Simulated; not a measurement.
Input (B2PLYP/def2-TZVPD):

Input:
```yaml
crystal:
  periodic: [false, false, false]
  atoms:
    - {symbol: In, position_ang: [-0.00000000, -0.00000000, -1.45691039]}
    - {symbol: I, position_ang: [0.00000000, 0.00000000, 1.34695489]}
basis:
  gaussian:
    orbitals: def2-TZVPD
hamiltonian:
  xc: {name: B2PLYP}
total_charge: 1
magnetization: {spin_polarized: true, initial_magnetization: 1}
correlation: {electrons: outside_noble_gas}
```

End of the output:

```
WARN dft: RAYON_NUM_THREADS=1 ignored (pool sized by the plan → 1); use --threads N
Functional definition: B2PLYP
integrals: 0.11 GiB planned
1045 factors; integrals over basis functions are off by at most 4.5e-4 eV
mean field: 0.71 GiB planned
mean field evaluation 1: about -13248.0206 eV, gradient 2.2e1 eV
mean field evaluation 2: about -13248.0254 eV, gradient 2.2e1 eV
mean field evaluation 4: about -13251.7882 eV, gradient 3.9e0 eV
mean field evaluation 8: about -13251.9119 eV, gradient 7.4e-1 eV
mean field evaluation 16: about -13251.9239 eV, gradient 4.4e-3 eV
mean field evaluation 32: about -13251.8255 eV, gradient 4.8e-1 eV
mean field evaluation 64: about -13231.5692 eV, gradient 1.7e1 eV
mean field -13251.92394715 eV, -486.9992225812 hartree, gradient 6.0e-6 eV, S^2 0.769844; 7 other end points of the search recorded, 0 dependent functions left out
18 core orbitals not correlated
reference -13251.92406737 eV, -486.9992269992 hartree; 5, 4 occupied and 92, 93 virtual orbitals, 1045 factors
second order -5.21087963 eV of doubles, -0.00000000 eV of singles
Total energy: -13253.33100487 eV, -487.0509309987 hartree
```
